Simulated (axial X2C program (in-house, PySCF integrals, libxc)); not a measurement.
Md⁺: configurations by level of theory

Computed with an axial X2C code built on PySCF integrals, basis dyall-v3z (cores contracted in-house), spin-free (one-electron X2C) and two-component (2c, atomic mean-field Coulomb and Gaunt terms). Energies in eV from the lowest row of each column (rows without correlated energies are left out; n/a marks j-coupled starts, which PBE0 does not hold); electrons by l are Mulliken totals of the Hartree–Fock solution, and PBE0 can relax to another configuration under the same block occupation. Coupled cluster uses truncated natural virtuals with an MP2 remainder. Frozen shells in the correlated columns: 5 s, 4 p, 3 d, 1 f.

The low spin-free determinants:

```tsv
electrons by l	M_S, M_L	HF	MP2	PBE0
s12 p30 d30 f28	0, 0	2.78	0.00	0.32
s13 p30 d30 f27	1, 0	0.00	1.20	0.00
s13 p30 d30 f27	1, 3	0.02	1.21	0.23
s13 p30 d30 f27	1, 1	0.06	1.23	0.02
s13 p30 d30 f27	0, 3	0.05	1.25	0.28
s13 p30 d30 f27	1, 2	0.11	1.26	0.01
s13 p30 d30 f27	0, 1	0.08	1.27	0.07
s13 p30 d30 f27	0, 2	0.14	1.30	0.06
```

And the two-component ones:

```csv
electrons by l,2M_J,HF,MP2,PBE0
s12 p30 d30 f28,0,3.57,0.00,1.08
s13 p30 d30 f27,8,0.00,0.37,0.17
s13 p30 d30 f27,2,0.01,0.39,0.13
s13 p30 d30 f27,6,0.03,0.42,0.23
s13 p30 d30 f27,4,0.06,0.42,0.04
s13 p30 d30 f27,6,0.09,0.43,0.00
s13 p30 d30 f27,2,0.07,0.44,0.07
s13 p30 d30 f27,4,0.11,0.46,0.04
```

Tabulated ground level (NIST Atomic Spectra Database, from theory): J = 4; in such heavy atoms levels mix terms and configurations.

Spin-free rows of one term, and 2c rows of one J level, should be degenerate; broken spherical symmetry, the missing current term of PBE0 and determinants that mix terms or J levels spread them. The search is wide but not exhaustive and can miss a configuration; gaps between s and d configurations can be off by some tenths of an eV with this basis and core.

The run took 2.5 min on 1 thread of Arm Neoverse V1, on a shared host.
